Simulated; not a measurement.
Species: Pa+. Configuration: [Rn] 5f1 6d2 7p1 (not the ground configuration). Calculated with a radial shooting solver on a logarithmic mesh with Libxc functionals: scalar-relativistic Kohn-Sham, r2SCAN, spin-polarised, spherical densities, finite nucleus; open shells are filled with parallel spins first (spin-orbit coupling, left out, can overturn this in heavy ions); meta-GGA in the generalised Kohn-Sham scheme; Fermi nuclear charge, rms radius 5.6995 fm.

Unscreened Slater integrals over Kohn-Sham orbitals (hartree). They are taken over the spin-up orbitals.

\begin{tabular}{lr}
integral & value \\ \hline
F0(7p,7p) & 0.18787 \\
F2(7p,7p) & 0.10458 \\
F0(7p,6d) & 0.22175 \\
F2(7p,6d) & 0.087135 \\
G1(7p,6d) & 0.051944 \\
G3(7p,6d) & 0.039466 \\
F0(7p,5f) & 0.23862 \\
F2(7p,5f) & 0.047271 \\
G2(7p,5f) & 0.012718 \\
G4(7p,5f) & 0.011429 \\
F0(7p,6p) & 0.23431 \\
F2(7p,6p) & 0.058444 \\
G0(7p,6p) & 0.010014 \\
G2(7p,6p) & 0.013970 \\
F0(6d,6d) & 0.32424 \\
F2(6d,6d) & 0.17101 \\
F4(6d,6d) & 0.11374 \\
F0(6d,5f) & 0.39403 \\
F2(6d,5f) & 0.14210 \\
F4(6d,5f) & 0.079164 \\
G1(6d,5f) & 0.095661 \\
G3(6d,5f) & 0.069530 \\
G5(6d,5f) & 0.051818 \\
F0(6d,6p) & 0.37982 \\
F2(6d,6p) & 0.17847 \\
G1(6d,6p) & 0.19121 \\
G3(6d,6p) & 0.12023 \\
F0(5f,5f) & 0.61876 \\
F2(5f,5f) & 0.30298 \\
F4(5f,5f) & 0.19559 \\
F6(5f,5f) & 0.14271 \\
F0(5f,6p) & 0.53477 \\
F2(5f,6p) & 0.25004 \\
G2(5f,6p) & 0.18323 \\
G4(5f,6p) & 0.13256 \\
F0(6p,6p) & 0.49216 \\
F2(6p,6p) & 0.26959 \\
\end{tabular}

Derived for the open shells (J is the average intra-shell exchange parameter used in DFT+U). 5f: F4/F2 = 0.646, F6/F2 = 0.471, J = (286 F2 + 195 F4 + 250 F6)/6435 = 0.02494 hartree. 6d: Racah B = F2/49 - 5 F4/441 = 0.002200 hartree, C = 35 F4/441 = 0.009027 hartree, C/B = 4.10, F4/F2 = 0.665, J = (F2 + F4)/14 = 0.02034 hartree. 7p: J = F2/5 = 0.02092 hartree.

Run time: the calculation behind this took 0.38 s of wall time on one thread (processor not recorded).
